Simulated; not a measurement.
All-electron atom: Lr2+ in [Rn] 5f14 6f1 (not the ground configuration). Method: Dirac Kohn-Sham, PBE, spin-unpolarised, spherical densities, point nucleus; open shells fill j = l - 1/2 first; computed with a radial shooting solver on a logarithmic mesh with Libxc functionals.

Unscreened Slater integrals over Kohn-Sham orbitals (eV). Large and small components are both included. Empty in this configuration: 7s1/2.

integral,value
"F0(6f5/2,6f5/2)",4.2506
"F2(6f5/2,6f5/2)",2.3462
"F4(6f5/2,6f5/2)",1.5645
"F0(6f5/2,5f7/2)",5.3987
"F2(6f5/2,5f7/2)",0.42662
"F4(6f5/2,5f7/2)",0.12176
"G2(6f5/2,5f7/2)",0.084143
"G4(6f5/2,5f7/2)",0.063785
"G6(6f5/2,5f7/2)",0.049299
"F0(6f5/2,5f5/2)",5.4021
"F2(6f5/2,5f5/2)",0.40657
"F4(6f5/2,5f5/2)",0.11489
"G0(6f5/2,5f5/2)",0.080092
"G2(6f5/2,5f5/2)",0.082331
"G4(6f5/2,5f5/2)",0.062100
"F0(6f5/2,6p3/2)",5.3445
"F2(6f5/2,6p3/2)",0.80379
"G2(6f5/2,6p3/2)",0.13202
"G4(6f5/2,6p3/2)",0.096389
"F0(6f5/2,7s1/2)",5.1699
"G3(6f5/2,7s1/2)",1.0190
"F0(5f7/2,5f7/2)",24.770
"F2(5f7/2,5f7/2)",12.241
"F4(5f7/2,5f7/2)",7.9922
"F6(5f7/2,5f7/2)",5.8709
"F0(5f7/2,5f5/2)",25.158
"F2(5f7/2,5f5/2)",12.444
"F4(5f7/2,5f5/2)",8.1311
"G2(5f7/2,5f5/2)",12.419
"G4(5f7/2,5f5/2)",8.1180
"G6(5f7/2,5f5/2)",5.9667
"F0(5f7/2,6p3/2)",18.194
"F2(5f7/2,6p3/2)",7.5033
"G2(5f7/2,6p3/2)",4.4220
"G4(5f7/2,6p3/2)",3.3171
"F0(5f7/2,7s1/2)",10.649
"G3(5f7/2,7s1/2)",0.62201
"F0(5f5/2,5f5/2)",25.563
"F2(5f5/2,5f5/2)",12.669
"F4(5f5/2,5f5/2)",8.2882
"F0(5f5/2,6p3/2)",18.330
"F2(5f5/2,6p3/2)",7.3965
"G2(5f5/2,6p3/2)",4.1680
"G4(5f5/2,6p3/2)",3.1560
"F0(5f5/2,7s1/2)",10.680
"G3(5f5/2,7s1/2)",0.58598
"F0(6p3/2,6p3/2)",15.695
"F2(6p3/2,6p3/2)",8.5888
"F0(6p3/2,7s1/2)",10.115
"G1(6p3/2,7s1/2)",1.5217
"F0(7s1/2,7s1/2)",8.4345

The run behind this took 0.34 s (wall time) on one thread of Arm Neoverse N1. The host was shared with other jobs.
